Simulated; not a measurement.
Problem. Coulomb parameter of the 5f shell of the neptunium ion Np2+ in the model configuration [Rn] 5f3.5 6d1.5, as a second difference U = [E(n + 1) + E(n - 1) - 2 E(n)] / (1)^2 with all orbitals relaxed. "Bare": the charge of the atom changes with n. "Screened": the 6d shell takes up the change at fixed total charge, which measures U(5f,5f) + U(6d,6d) - 2 U(5f,6d). Calculated with a radial shooting solver on a logarithmic mesh with Libxc functionals: scalar-relativistic Kohn-Sham, BLYP, spin-unpolarised, spherical densities, finite nucleus; Fermi nuclear charge, rms radius 5.7436 fm. Estimate both.

Solution. U(bare) = 12.519 eV, U(screened by 6d) = 2.304 eV, against the Slater integral F0(5f,5f) = 18.446 eV with frozen orbitals.

Run times: 5 timed runs behind this took 0.18 s of wall time each, on one thread (processor not recorded).
